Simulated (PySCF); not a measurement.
**Effect of structural changes**

Method: quadratic response CAM-B3LYP/aug-cc-pVDZ first hyperpolarisability, Taylor convention, gas phase (PySCF 2.14.0). Geometry: PBE0-D3(BJ)/def2-SVP.

Each molecule in one low-energy conformer.

The calculation is non-relativistic, which matters for the atoms heavier than Zn.

Task: How does the norm of the vector part βᵢ = ⅓ Σⱼ (βᵢⱼⱼ + βⱼᵢⱼ + βⱼⱼᵢ) of the static first hyperpolarisability change along this series?
- C=Cc1ccc(Cl)cc1 (H on C replaced by vinyl)
- C[S@](=O)c1ccc(Cl)cc1 (H on C replaced by SOCH3)
- CNc1ccc(Cl)cc1 (H on C replaced by NHCH3)
- Clc1ccc(Br)cc1 (H on C replaced by Br)
- CCc1ccc(Cl)cc1 (H on C replaced by C2H5)
- Fc1ccc(Cl)cc1 (H on C replaced by F)
- Cc1ccc(Cl)cc1 (H on C replaced by CH3)
- C#Cc1ccc(Cl)cc1 (H on C replaced by ethynyl)
- C=C(C)c1ccc(Cl)cc1 (H on C replaced by isopropenyl)
- OCc1ccc(Cl)cc1 (H on C replaced by CH2OH)
- Clc1ccc(C2CC2)cc1 (H on C replaced by cPr)

Result: 
| molecule | static β vector norm (au) | static β HRS (au) | S1 (eV) |
| --- | --- | --- | --- |
| C=Cc1ccc(Cl)cc1 | 509 | 199 | 4.77 |
| C[S@](=O)c1ccc(Cl)cc1 | 270 | 103 | 5.12 |
| CNc1ccc(Cl)cc1 | 237 | 121 | 4.49 |
| Clc1ccc(Br)cc1 | 94 | 35 | 5.07 |
| CCc1ccc(Cl)cc1 | 182 | 71 | 5.19 |
| Fc1ccc(Cl)cc1 | 58 | 25 | 5.15 |
| Cc1ccc(Cl)cc1 | 123 | 46 | 5.16 |
| C#Cc1ccc(Cl)cc1 | 420 | 167 | 5.00 |
| C=C(C)c1ccc(Cl)cc1 | 359 | 141 | 4.92 |
| OCc1ccc(Cl)cc1 | 124 | 49 | 5.17 |
| Clc1ccc(C2CC2)cc1 | 34 | 29 | 5.06 |

The norm of the vector part βᵢ = ⅓ Σⱼ (βᵢⱼⱼ + βⱼᵢⱼ + βⱼⱼᵢ) of the static first hyperpolarisability is lowest for Clc1ccc(C2CC2)cc1 and highest for C=Cc1ccc(Cl)cc1.

Cost: 11 timed runs behind this (inputs of 12 to 19 atoms) needed 33 s to 1.9 min of wall time each (median 69 s), on one thread of Arm Neoverse V1 or Arm Neoverse V2. The hosts were shared with other jobs, which can slow a run.
